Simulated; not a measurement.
Task: Coherent X-ray form factor from a spherical all-electron density. Calculated with a radial shooting solver on a logarithmic mesh with Libxc functionals: Dirac Kohn-Sham, BLYP, spin-unpolarised, spherical densities, finite nucleus; Fermi nuclear charge, rms radius of each element as measured or else 0.836 A^(1/3) + 0.57 fm.

sin(theta)/lambda (1/angstrom)  f0 (electrons)
0.05                                   100.754
0.1                                     97.503
0.15                                    93.180
0.2                                     88.448
0.25                                    83.621
0.3                                     78.869
0.4                                     70.071
0.5                                     62.610
0.6                                     56.483
0.8                                     47.235
1                                       40.574
1.25                                    34.310
1.5                                     29.297
2                                       21.530

The species is in the configuration that NIST lists as its ground one. Which atom or ion scatters so?

Result: The lawrencium ion Lr+, [Rn] 5f14 7s2. Extrapolating in s^2 from the first two rows gives f0(0) = 101.8, near the electron count 102; among species with that count, the fall with angle is slower the higher Z, and the table is that of Z = 103; from so few rows the species is fixed only to a neighbour or two.

Timing: the calculation behind this needed 0.2 s of wall time on one thread (processor not recorded).
